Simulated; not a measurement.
B$_{2}$FGaH$_{4}$O (`[OH][GaH][BH]BF`). Charge 0, multiplicity 1.

Cartesian coordinates in Å:
```
O 2.381 -0.406 -0.977
Ga 1.001 0.725 -0.781
B -0.867 -0.067 -0.290
B -1.388 -0.221 1.274
F -1.179 -1.294 2.030
H 2.173 -1.328 -0.816
H 1.426 2.209 -1.029
H -1.589 -0.323 -1.215
H -1.957 0.706 1.804
```

Task: What are the harmonic wavenumbers in cm⁻¹ at PBE0-D4/def2-TZVP (finite differences of forces, unscaled)? (Estimate.)

Result: The calculation gave: 48, 79, 125, 190, 285, 344, 461, 502, 583, 674, 681, 719, 838, 859, 931, 1097, 1331, 1988, 2519, 2603, 3906.

Task: Is this a minimum?

Result: Yes, all 21 modes are real.

Task: Give the ideal-gas thermochemistry at 298.15 K and 1 bar (rigid rotor, harmonic oscillator; point group C1, symmetry number 1).

Result: Zero-point energy 124.2 kJ/mol; H(298) − E = 147.0 kJ/mol; entropy 369.9 J/(mol·K), of which translation 169.6, rotation 116.0, vibration 84.3; G(298) − E = 36.7 kJ/mol. Modes under 100 cm⁻¹ are hindered rotations or soft bends, so the harmonic entropy is rough.

Task: And at 400, 500, 600, 800 and 1000 K?

Result: 
```csv
T (K),H − E (kJ/mol),S (J/mol/K),G − E (kJ/mol)
400,159.5,405.9,-2.9
500,173.3,436.6,-45.0
600,188.2,463.7,-90.1
800,220.2,509.8,-187.6
1000,254.5,548.0,-293.5
```

Wall-clock times of runs on this molecule (9 atoms): PBE0-D4/def2-TZVP relaxation, 56 s; PBE0-D4/def2-TZVP vibrational analysis, 2.1 min. They ran on 4 threads of Arm Neoverse V1. The hosts were shared with other jobs. The program was a development build.
